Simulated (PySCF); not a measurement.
¹⁹F chemical shifts

[PySCF 2.14.0 with density-fitted response routines: geometry: GFN2-xTB; NMR shieldings at PBE0/pcSseg-1/GIAO; single conformer; non-relativistic Hamiltonian; in vacuum; averaged over atoms made equivalent by symmetry, fast rotation or ring inversion]

Shieldings were converted by a linear fit to measured shifts: ¹⁹F (scatter 6.0 ppm rms, 7.0 ppm with the 5 outliers that the fit left out vs CFCl3, solution or neat liquid, with a term for F on sp3 carbon). Occasional misses reach two or three times the rms, and more in compound classes unlike the fitted ones.

Give the ¹⁹F shifts of `C#CC[Si@H](OC=C)C(F)(F)F`, `CC[C@](C)(CCl)C(F)(F)F`, `FC(F)(F)CO[SiH]1C=CC=C1`, `FC1(F)C[C@H]1Cl`, `F/C=C(\F)CCl`, `CC(C)=C=PC(F)(F)C(F)(F)F`.

## Answers


```csv
compound,environment,δ (ppm)
C#CC[Si@H](OC=C)C(F)(F)F,fluorine of a CF3 group (×3),-62.4
CC[C@](C)(CCl)C(F)(F)F,fluorine of a CF3 group (×3),-76.2
FC(F)(F)CO[SiH]1C=CC=C1,fluorine of a CF3 group (×3),-74.8
[F:1][C:2]1([F:3])[CH2:4][C@H:5]1[Cl:6],F3: fluorine of a CF2 group,-123.8
[F:1][C:2]1([F:3])[CH2:4][C@H:5]1[Cl:6],F1: fluorine of a CF2 group,-137.8
[F:1]/[CH:2]=[C:3](\[F:4])[CH2:5][Cl:6],F4: vinylic fluorine,-130.0
[F:1]/[CH:2]=[C:3](\[F:4])[CH2:5][Cl:6],F1: vinylic fluorine,-147.8
[CH3:1][C:2]([CH3:3])=[C:4]=[P:5][C:6]([F:7])([F:8])[C:9]([F:10])([F:11])[F:12],F10/11/12: fluorine of a CF3 group (×3),-78.4
[CH3:1][C:2]([CH3:3])=[C:4]=[P:5][C:6]([F:7])([F:8])[C:9]([F:10])([F:11])[F:12],F7/8: fluorine of a CF2 group (×2),-108.2
```

Time and hardware: 6 timed runs behind this (PBE0/pcSseg-1 NMR shielding; inputs of 9 to 20 atoms) needed 15 s to 1.7 min of wall time each (median 45 s), on one thread of various Arm Neoverse and Intel Xeon processors (where recorded). Some hosts were shared with other jobs.
